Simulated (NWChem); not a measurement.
System: BNH3Cl3; SMILES of its parts ClB(Cl)Cl.N

```xyz
8

B      0.0000     0.0000     0.0907
Cl     0.2650    -1.7606    -0.3704
Cl     1.3923     1.1098    -0.3704
Cl    -1.6572     0.6509    -0.3704
N      0.0000     0.0000     1.7267
H     -0.1442     0.9589     2.0809
H      0.9025    -0.3545     2.0809
H     -0.7583    -0.6044     2.0809
```
Atoms are numbered in this order, from 1.

All runs: NWChem. Pople sets run with spherical d functions. All runs use the structure optimised with PBE-D3(BJ)/def2-SVP. Atomic charges in e: unrestrained fits to the electrostatic potential beside Mulliken populations; buried atoms are poorly determined by the fit.

For level Hartree-Fock/6-31G*:

| Item | Value |
|---|---|
| ESP B1 | 0.62 |
| Mulliken B1 | 0.33 |
| ESP N5 | -0.48 |
| Mulliken N5 | -0.99 |

Question: How do the values read with level B3LYP/def2-SVP instead?

Answer: The ESP B1 is 0.30. The Mulliken B1 is 0.05. The ESP N5 is -0.36 and the Mulliken N5 comes out as 0.02.
